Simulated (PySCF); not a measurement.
Identify the unknown among the candidates.

All candidates are C3H11NOSi.

| technique | computed result |
| --- | --- |
| Rotational structure | rotational constants A, B, C: 3.617, 2.325, 1.573 GHz [PBE0-D3(BJ)/def2-SVP] |
| 1H NMR | chemical shifts (computed TMS as zero) by class: 4.72 (1 H), 2.45 (6 H), 0.48 (1 H), 0.14 (3 H) ppm [GIAO PBE0/pcSseg-1] |
| Dipole | 2.06 D [wB97X-D/def2-SVPD] |
| UV, first state | lowest singlet excitation: 6.20 eV (200 nm, f = 0.008) [TDDFT wB97X-D/def2-SVPD] |
| Valence photoelectron | vertical ionisation energy: 8.36 eV [ΔSCF wB97X-D/def2-SVPD] |
| 13C NMR | chemical shifts (computed TMS as zero) by class: 37.6 (2 C), -0.7 (1 C) ppm [GIAO PBE0/pcSseg-1] |
| XPS | Si2p3/2 106.8, C1s 290.1, C1s 291.5 (×2), N1s 404.2, O1s 538.1, Si1s 1846.9 eV [ΔSCF SCAN, pcX-2 on the ionised atom, pcseg-1 elsewhere, spin-free X2C, 2p3/2 from a spin–orbit splitting computed afterwards within the 2p shell] |
| UV, strongest line | among the 10 lowest singlet transitions: S8 at 8.09 eV (153 nm, f = 0.096) [TDDFT wB97X-D/def2-SVPD] |
| Triplet | lowest triplet excitation (Tamm–Dancoff): 6.16 eV [TDA wB97X-D/def2-SVPD] |
| Polarisability | 75.8 au [wB97X-D/def2-SVPD] |

Electronic properties: PySCF, gas phase, density fitting. Levels stand in brackets. Isolated species at its PBE0-D3(BJ)/def2-SVP geometry (one conformer only). NMR values are class means; diastereotopic atoms form classes of their own.

Problem. Which candidate is it?
A. `CN(C)[Si@H](C)O`
B. `CO[SiH2]N(C)C`
C. `CC(C)O[SiH2]N`

Solution. A. It is `CN(C)[Si@H](C)O`. Numbering: `[CH3:1][N:2]([CH3:3])[Si@H:4]([CH3:5])[OH:6]`. Its formula, C3H11NOSi, gives 0 degrees of unsaturation, so no ring and no π bond. 3 carbons fall into 2 classes; from least to most shielded: N-methyl carbon [C1/C3] (37.6 ppm, 2 C), Si-methyl carbon [C5] (-0.7 ppm). Hydrogen classes from least to most shielded: 1 H on an oxygen-bound silicon, Si4 (4.72 ppm), 6 H on 2 N-methyl carbons, C1/C3 (2.45 ppm, a mean of values up to 1.0 ppm apart in this geometry), 1 H on a silanol oxygen, O6 (0.48 ppm), 3 H on an Si-methyl carbon, C5 (0.14 ppm). The core levels belong to: Si2p3/2 106.8 eV, oxygen-bound silicon [Si4]; C1s 290.1 eV, Si-methyl carbon [C5]; C1s 291.5 eV, N-methyl carbon [C1/C3]; N1s 404.2 eV, silicon-bound nitrogen [N2]; O1s 538.1 eV, silanol oxygen [O6]; Si1s 1846.9 eV, oxygen-bound silicon [Si4]. One atom of each topological class was ionised and stands for its class. The first electron is taken from the HOMO, whose largest Löwdin shares are 0.54 on the silicon-bound nitrogen, 0.09 on each of 2 atoms of one kind (N-methyl carbon) and 0.07 on the oxygen-bound silicon. The optimised geometry has point group C1 and is an asymmetric top.

The others, at the same levels:
- `CO[SiH2]N(C)C` fails: its computed core binding energies are Si2p3/2 107.0, C1s 291.5 (×2), C1s 292.2, N1s 404.3, O1s 537.6, Si1s 1847.0 eV, rotational constant A is 5.722 GHz (against 3.617 GHz) and smallest rotational constant is 1.393 GHz (against 1.573 GHz).
- `CC(C)O[SiH2]N` fails: its computed 13C shifts are 68.8 (1 C), 27.6 (2 C) ppm, core binding energies are Si2p3/2 107.1, C1s 290.5 (×2), C1s 292.0, N1s 404.7, O1s 537.4, Si1s 1847.2 eV and 1H shifts are 4.66 (2 H), 3.80 (1 H), 1.14 (6 H), 0.97 (2 H) ppm.

Each candidate is one conformer, not necessarily the lowest. The conformers computed, where there is a choice (atom-mapped SMILES and torsion angles):
- `[CH3:1][N:2]([CH3:3])[Si@H:4]([CH3:5])[OH:6]`: C1–N2–Si4–C5 -20°, H–O6–Si4–N2 51°
- `[CH3:1][O:2][SiH2:3][N:4]([CH3:5])[CH3:6]`: C1–O2–Si3–N4 -176°, O2–Si3–N4–C5 -84°
- `[CH3:1][CH:2]([CH3:3])[O:4][SiH2:5][NH2:6]`: C1–C2–O4–Si5 -97°, C2–O4–Si5–N6 -138°, H–N6–Si5–O4 -84°, H–N6–Si5–O4 60°

Time and hardware: 8 timed runs behind this (inputs of 17 atoms) took 20 s to 3.5 min of wall time each (median 79 s), on one thread of Arm Neoverse N1 (where recorded). Among them: PBE0/pcSseg-1 NMR shielding (2 runs), 20 to 35 s each; TDDFT wB97X-D/def2-SVPD, 81 s; PBE0-D3(BJ)/def2-SVP geometry optimisation (2 runs), 90 s to 3.5 min each. This isn't a like-for-like benchmark. Some hosts were shared with other jobs, which can slow a run.
